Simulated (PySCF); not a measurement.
The aim was a calculation of methylsilane (CH$_{6}$Si), singlet, geometry from GFN2-xTB with PySCF with CCSD/STO-3G.

Input for PySCF:
```python
from pyscf import gto, scf, cc

mol = gto.M(
    atom='''
C    -0.01298196    0.00392095   -1.25022897
Si    0.00669850   -0.00202315    0.64510011
H    -0.01147190   -1.00712268   -1.64830101
H    -0.89650587    0.50641306   -1.63436438
H     0.85673226    0.51618733   -1.65253877
H     0.00592981    0.41162856    0.79341028
H    -1.17977102   -0.70041180    1.14524608
H     1.21099302   -0.68708334    1.12046299
''',
    basis='sto-3g',
    verbose=5,
)

mf = scf.RHF(mol)
mf.kernel()

mycc = cc.CCSD(mf)
mycc.kernel()
print('E(CCSD) = %.10f' % mycc.e_tot)
```

What the program printed (banner, timings and long lists left out):

```
PySCF version 2.14.0

[INPUT] verbose = 5
[INPUT] max_memory = 4000
[INPUT] num. atoms = 8
[INPUT] num. electrons = 26
[INPUT] charge = 0
[INPUT] spin (= nelec alpha-beta = 2S) = 0
[INPUT] symmetry False subgroup None
[INPUT] Mole.unit = angstrom
[INPUT] Symbol           X                Y                Z      unit          X                Y                Z       unit  Magmom
[...]
[INPUT] ---------------- BASIS SET ----------------
[INPUT] l, kappa, [nprim/nctr], expnt,             c_1 c_2 ...
[INPUT] Si
[...]
                                74.28083305       0.5353281423
                                20.10329229       0.4446345422
[...]
                                5.389706871       0.3995128261
                                1.752899952       0.7001154689
[...]
                                0.4125648801      0.2255954336
                                0.1614750979      0.900398426
[...]
                                5.389706871       0.6076837186
                                1.752899952       0.3919573931
[...]
                                0.4125648801      0.5951670053
                                0.1614750979      0.462001012
[INPUT] C
[...]
                                13.045096         0.53532814
                                3.5305122         0.44463454
[...]
                                0.6834831         0.39951283
                                0.2222899         0.70011547
[...]
                                0.6834831         0.60768372
                                0.2222899         0.39195739
[INPUT] H
[...]
                                0.62391373        0.53532814
                                0.1688554         0.44463454

nuclear repulsion = 75.2383713502015
number of shells = 14
number of NR pGTOs = 60
number of NR cGTOs = 20
basis = sto-3g
ecp = {}

******** <class 'pyscf.scf.hf.RHF'> ********
method = RHF
initial guess = minao
damping factor = 0
level_shift factor = 0
DIIS = <class 'pyscf.scf.diis.CDIIS'>
diis_start_cycle = 1
diis_space = 8
diis_damp = 0
SCF conv_tol = 1e-09
SCF conv_tol_grad = None
SCF max_cycles = 50
direct_scf = True
direct_scf_tol = 1e-13
Set gradient conv threshold to 3.16228e-05
Initial guess from minao.
E1 = -592.2255690845496  E2 = 191.22718723532876  Ecoul = 219.58821548049642  Exc = -28.36102824516766
init E= -325.760010499019
cond(S) = 62.033718512815085
[...]
  mo_energy =
[-68.38486608 -11.12209627  -6.61783731  -4.56039652  -4.32613958
[...]
  -0.43134728  -0.41125305  -0.36198878   0.48596483   0.50383398
   0.51150116   0.72813086   0.73412222   0.76665555   1.47397929]
E1 = -591.8085979838996  E2 = 193.01734694886633  Ecoul = 220.9662444543559  Exc = -27.948897505489555
cycle= 6 E= -323.552879684832  delta_E= -3.07e-08  |g|= 3e-05  |ddm|= 0.000682
[...]
  mo_energy =
[-68.3639804  -11.00395551  -6.45418539  -4.54703867  -4.32347763
  -4.32325806  -0.90453302  -0.71426905  -0.52552813  -0.52211826
  -0.43134983  -0.41125761  -0.36199667   0.48596028   0.50383093
   0.51149797   0.72812834   0.73412095   0.76665395   1.47397239]
E1 = -591.8086006020335  E2 = 193.01734956643443  Ecoul = 220.9662450889145  Exc = -27.948895522480058
cycle= 7 E= -323.552879685398  delta_E= -5.66e-10  |g|= 3.44e-06  |ddm|= 9.39e-05
[...]
  mo_energy =
[-68.36398043 -11.00395629  -6.45418555  -4.5470388   -4.32347779
  -4.32325823  -0.90453346  -0.71426898  -0.52552824  -0.52211855
  -0.43134981  -0.41125774  -0.36199687   0.48595985   0.5038309
   0.51149799   0.72812798   0.73412067   0.76665349   1.47397208]
E1 = -591.8086019882176  E2 = 193.01735095261066  Ecoul = 220.96624658058766  Exc = -27.94889562797701
Extra cycle  E= -323.552879685405  delta_E= -7.84e-12  |g|= 1.17e-06  |ddm|= 7.69e-06
converged SCF energy = -323.552879685405

******** <class 'pyscf.cc.ccsd.CCSD'> ********
CC2 = 0
CCSD nocc = 13, nmo = 20
max_cycle = 50
direct = 0
conv_tol = 1e-07
conv_tol_normt = 1e-05
diis_space = 6
diis_start_cycle = 0
diis_start_energy_diff = 1e+09
Init t2, MP2 energy = -323.653375199583  E_corr(MP2) -0.100495514177248
Init E_corr(CCSD) = -0.100495514177943
cycle = 1  E_corr(CCSD) = -0.123426094592825  dE = -0.0229305804  norm(t1,t2) = 0.0460678
cycle = 2  E_corr(CCSD) = -0.130892891923351  dE = -0.00746679733  norm(t1,t2) = 0.0171519
cycle = 3  E_corr(CCSD) = -0.135373018116897  dE = -0.00448012619  norm(t1,t2) = 0.00700775
cycle = 4  E_corr(CCSD) = -0.135478279535822  dE = -0.000105261419  norm(t1,t2) = 0.000956499
cycle = 5  E_corr(CCSD) = -0.13547315195263  dE = 5.12758319e-06  norm(t1,t2) = 0.000159445
cycle = 6  E_corr(CCSD) = -0.135475888202576  dE = -2.73624995e-06  norm(t1,t2) = 3.88175e-05
cycle = 7  E_corr(CCSD) = -0.135476158814933  dE = -2.70612357e-07  norm(t1,t2) = 9.92653e-06
cycle = 8  E_corr(CCSD) = -0.135476071237536  dE = 8.75773973e-08  norm(t1,t2) = 2.24072e-06
CCSD converged
E(CCSD) = -323.688355756643  E_corr = -0.1354760712375361
E(CCSD) = -323.6883557566
```

Question: What went wrong, and how is it mended?

Answer: Atom 6 was placed far too close to atom 2. The run ends without an error, but with the wrong result: -323.68836 Eh against -326.64481 Eh for the correct input (2.96 Eh). Signs: nuclear repulsion 75.24 Eh in place of 62.77 Eh. Mend: move it back to a bonding distance.
```diff
-H     0.00592981    0.41162856    0.79341028
+H     0.00413621    1.37681588    1.13946736
```
